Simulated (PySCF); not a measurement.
## Orbital energies, ionisation energy and electron affinity

Compound: Ag(CO)I, CAgIO (singlet state).
Geometry (PBE0-D3(BJ)/def2-SVP, Å), atoms numbered from 1 in this order:
```xyz
4
CAgIO angstrom
Ag    -0.007    0.006   -0.661
C     -0.008    0.004    1.378
O     -0.001   -0.003    2.504
I      0.016   -0.007   -3.222
```

Level: CAM-B3LYP/def2-SVPD (PySCF). Frontier orbitals with their largest atomic shares (Löwdin; up to four atoms above 4 %):

| orbital | ε (eV) | main atoms |
| --- | --- | --- |
| HOMO−3 | -11.67 | Ag1 73 %, C2 13 %, I4 10 %, O3 4 % |
| HOMO−2 | -8.99 | I4 71 %, Ag1 27 % |
| HOMO−1 | -7.91 | ? |
| HOMO | -7.91 | ? |
| LUMO | -1.70 | C2 45 %, O3 30 %, Ag1 21 % |
| LUMO+1 | -1.70 | C2 45 %, O3 30 %, Ag1 21 % |
| LUMO+2 | 0.27 | Ag1 62 %, I4 29 %, C2 7 % |

Problem. What vertical ionisation energy does ΔSCF give, and how far is −ε(HOMO) from it?

Solution. ΔSCF: 8.86 eV (855 kJ/mol; threshold wavelength 140 nm); ⟨S²⟩ of the doublet left behind is 0.752, against 0.75 for a pure doublet. −ε(HOMO) is 7.91 eV, 0.95 eV below it. In exact Kohn–Sham theory the two would be equal; CAM-B3LYP (range-separated hybrid) falls short of its own ΔSCF value by 11 %. Holes in the HOMO−1 and HOMO−2 were tried too where these lie within 1.2 eV of the HOMO; the lowest converged state counts.

Problem. On which atoms does the HOMO lie?

Solution. HOMO: I4 92 %, Ag1 7 %; HOMO−1: I4 92 %, Ag1 7 %. These 2 orbitals lie within 0.02 eV of one another; within a degenerate set any mixture serves as well, and the shares of a single orbital can change with the mixture. The HOMO−2 lies 1.08 eV lower.

Problem. And the vertical electron affinity, the fundamental gap, Mulliken's electronegativity and the hardness (with the factor ½)?

Solution. EA = 0.80 eV by ΔSCF (−ε(LUMO) = 1.70 eV). IE − EA = 8.06 eV against an orbital gap of 6.21 eV; (IE + EA)/2 = 4.83 eV; (IE − EA)/2 = 4.03 eV.

Problem. How many of the 10 lowest singlet excitations (vertical TDDFT, same level) lie below the ionisation energy?

Solution. All 10; they run from 3.86 to 6.29 eV.

Problem. The lowest singlet excitation (vertical TDDFT, same level) lies at 3.86 eV. How far is it below IE − EA?

Solution. IE − EA = 8.06 eV, so by 4.20 eV.

Geometry: PBE0-D3(BJ)/def2-SVP; no solvent, vibrations or thermal averaging. Atoms past krypton carry effective core potentials; spin–orbit coupling is left out.

Time and hardware: the TDDFT CAM-B3LYP/def2-SVPD run behind this (4 atoms in its input) took 28 s (wall time) on one thread (processor not recorded).
